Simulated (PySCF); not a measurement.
Compound: C4H6BrN.
InChI=1S/C4H6BrN/c1-2-4(5)3-6/h2-3,6H,1H3/b4-2-,6-3-

Torsions of this conformer, `[H]/[N:6]=[CH:5]\[C:3](=[CH:2]\[CH3:1])[Br:4]`: C2–C3–C5–N6 180°.

The closed-shell ground state was solved at several levels (PySCF, density fitting, gas phase). The structure is a single GFN2-xTB conformer in the gas phase; no vibrational or solvent corrections. Relativistic effects, spin–orbit coupling among them, are left out although an element past zinc is present.

```json
{"level": "B3LYP/pcJ-1 (pcSseg-1 on Br)", "basis functions": "236", "total energy (Eh)": "-2784.6814", "HOMO (eV)": "-7.19", "LUMO (eV)": "-1.58", "gap (eV)": "5.61", "dipole (D)": "3.21"}
{"level": "PBE0/pcSseg-1", "basis functions": "156", "total energy (Eh)": "-2784.0577", "HOMO (eV)": "-7.45", "LUMO (eV)": "-1.42", "gap (eV)": "6.03", "dipole (D)": "3.27"}
```

What might wB97X-D/def2-SVPD (189 basis functions) give for the same quantities?

Total energy -2784.4405 Eh, HOMO -9.27 eV, LUMO 0.26 eV, gap 9.53 eV, dipole 3.42 D.

Over all these levels, which gives the widest orbital gap and which the narrowest?

wB97X-D/def2-SVPD (range-separated hybrid) has the widest, 9.53 eV, and B3LYP/pcJ-1 (pcSseg-1 on Br) (global hybrid, 20 % exact exchange) the narrowest, 5.61 eV. Functional and basis both differ between the two, so the spread mixes both effects.

How far do the dipole and the HOMO energy spread over the levels?

The dipole runs from 3.21 to 3.42 D (mean 3.30 D) and the HOMO from -9.27 to -7.19 eV.

The pairwise dispersion term of wB97X-D wasn't added to the energies; at a given geometry it leaves orbitals and properties as they are.

Cost: 3 timed runs behind this (inputs of 12 atoms) took 50 s to 1.8 min of wall time each, on one thread of Intel Xeon at 2.5 GHz or Intel Xeon at 2.7 GHz. Of these: TDDFT wB97X-D/def2-SVPD, 50 s; PBE0/pcSseg-1 NMR shielding, 59 s. This isn't a like-for-like benchmark. The hosts were shared with other jobs, which can slow a run.
